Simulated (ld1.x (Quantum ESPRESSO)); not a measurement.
**Pseudopotential generation for magnesium (Mg): TM, PBE, scalar-relativistic.**

ld1.x (Quantum ESPRESSO) 7.5 input, shortened:

```
&input
   title='Mg', zed=12., rel=1, dft='PBE', iswitch=3,
   config='[Ne] 3s1 3p0'
 /
 &inputp
   pseudotype=2, tm=.true., lloc=0,
   nlcc=.true.
 /
2
2P  2  1   6.00   0.00  1.15  1.15  0.0
3S  1  0   1.00   0.00  2.25  2.25  0.0
 &test
   configts(1)='2p6 3s1 3p0'
 /
```

Does this generation succeed?

No. ld1.x (Quantum ESPRESSO) 7.5 stopped with "run_pseudo: Errors in PS-KS equation": the pseudo-atom solver did not find the valence states with the expected number of nodes, which is the usual sign of a ghost state. Before that it printed "Warning: n=2, l=1 expected 0 nodes, found 1".

The calculation behind this lasted 0.21 s of wall time on one thread (processor not recorded).
